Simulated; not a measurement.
`N#C[SiH2]C#N` + HCl → `N#C[SiH2]Cl` + `C#N`  (ligand exchange at the Si–C bond)

Computed with an electronic-structure code on PBE0-D4/def2-TZVP structures; ΔE is electronic, products minus reactants. CBS: MP2 limit from def2 TZ/QZ plus the TZ coupled-cluster correction, frozen cores. This one scheme is used for every species. DFT in def2-TZVPP.

(1) Is it downhill or uphill in electronic energy at CCSD(T)/CBS, and by how much? (Estimate.)

(2) What do these levels give: r2SCANh-D4, BLYP, r2SCAN0, CCSD/def2-SVP, CCSD(T)/def2-TZVPP, MP2/CBS(def2)? (Estimate.)

Largest T1 diagnostic among the species: 0.014.

Answers

(1) The calculation gave: Downhill: ΔE = -15.1 kcal/mol.

(2) Computed: r2SCANh-D4 -15.6, BLYP -14.2, r2SCAN0 -15.9, CCSD/def2-SVP -14.1, CCSD(T)/def2-TZVPP -14.2, MP2/CBS(def2) -15.8 kcal/mol.

From BLYP to BHLYP (50 % exact exchange), in def2-TZVPP and without D4, ΔE moves by −1.4 kcal/mol. Leaving LDA and LC-ωPBE aside and taking each functional with its dispersion term where it has one, the values, not all of them listed here, spread over 1.6 kcal/mol, from r2SCAN0-D4 to BLYP-D4. At CCSD(T), def2-SVP lies +1.4 kcal/mol from the extrapolated value and def2-TZVPP +0.9 kcal/mol.

Wall times of runs on species here (2 to 7 atoms): CCSD(T)/def2-SVP single point (4 runs), 0.1 to 1.6 s each; PBE0-D4/def2-TZVP vibrational analysis (4 runs), 1.5 to 56 s each. They ran on 2 to 4 threads of Arm Neoverse V1 (where recorded). Some hosts were shared, so the times are rough. The program was a development build.
